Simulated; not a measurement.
Polarisability of neutral francium, [Rn] 7s1, at imaginary frequency. Calculated with a radial shooting solver on a logarithmic mesh with Libxc functionals: non-relativistic Kohn-Sham, LDA (Slater exchange, VWN5 correlation), spin-polarised, spherical densities, point nucleus; open shells are filled with parallel spins first (spin-orbit coupling, left out, can overturn this in heavy ions); relativity is left out, which matters for an element this heavy. Response by self-consistent Sternheimer equations with the Hartree and adiabatic LDA kernel.

w (hartree)  alpha1(iw) (bohr^3)  alpha2(iw) (bohr^5)
0.00266                    476.4                20750
0.0143                     440.5                18810
0.0360                     312.4                12880
0.0697                     167.4                 7150
0.118                      85.29                 3754
0.186                      48.22                 1949
0.280                      30.71                 1024
0.413                      20.76                550.5
0.605                      13.87                298.9
0.892                      8.727                159.0
1.35                       5.084                79.43
2.12                       2.729                35.65
3.59                       1.295                13.59
6.94                      0.4745                3.955
17.5                      0.1093               0.6658

Static values: alpha1 = 477.8 bohr^3 (70.81 angstrom^3; uncoupled 583.5), alpha2 = 20830 bohr^5, alpha3 = 648000 bohr^7. C6 = 9001, C8 = 1889000, triple-dipole C9 = 3077000 atomic units. One-pole (London) frequency 4 C6 / (3 alpha1^2) = 0.053 hartree, against 0.082 for minus the highest occupied eigenvalue. The dipole shielding factor is 0.999, as the force sum rule N/Z = 1.000 demands. Recommended static value: 317.8 bohr^3 (Schwerdtfeger and Nagle, 2023 table).

Time and hardware: the run behind this took 2.5 s of wall time on one thread (processor not recorded).
